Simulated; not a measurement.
Reaction (redistribution): `[CH3][SnH]([OH])[OH]` + `O[SiH2][SiH](O)F` → `[OH][SnH]([OH])[OH]` + `C[SiH](F)[SiH2]O`

Gas-phase electronic energies from the program, PBE0-D4/def2-TZVP geometries. CCSD(T)/CBS adds triple-zeta CCSD(T) − MP2 to the extrapolated MP2 energy (def2 sets, frozen cores). Functionals use def2-TZVPP. def2 core potentials past Kr. For Sn outer-core shells are correlated without core-valence functions, which leaves a few kJ/mol of doubt a bond. One conformer a species, not always the lowest.

| level | ΔE (kcal/mol) |
| --- | --- |
| B97M-V | 14.5 |
| r2SCAN0-D4 | 16.2 |
| CCSD(T)/def2-TZVPP | 16.9 |
| MP2/def2-QZVPP | 17.1 |

Problem. What does CCSD(T)/CBS give? (An estimate is asked.)

Solution. The program gave: +16.3 kcal/mol. The listed levels differ from it by -1.8, -0.1, 0.6, 0.8 kcal/mol.

Largest T1 diagnostic among the species: 0.014.

Leaving LDA and LC-ωPBE aside and taking each functional with its dispersion term where it has one, the values, not all of them listed here, spread over 3.2 kcal/mol, from revPBE-D4 to BHLYP-D4. LDA lies +2.2 kcal/mol from PBE without D4. From r2SCAN to r2SCAN0 (25 % exact exchange), in def2-TZVPP and without D4, ΔE moves by +1.0 kcal/mol.

CCSD(T)/CBS has its own doubt, a few kJ/mol and more with outer-core shells, so smaller differences from it don't rank the levels.

Wall times of runs on species here (8 to 12 atoms): revPBE-D4/def2-TZVPP single point (4 runs), 1.4 to 6 s each; PBE0-D4/def2-TZVPP single point (4 runs), 1.9 to 9.1 s each; MP2/def2-QZVPP single point (4 runs), 11 to 74 s each; CCSD(T)/def2-TZVPP single point (4 runs), 80 s to 7.3 min each. They ran on 4 threads of Arm Neoverse V2 (where recorded). Some hosts were shared, so the times are rough. The program was a development build.
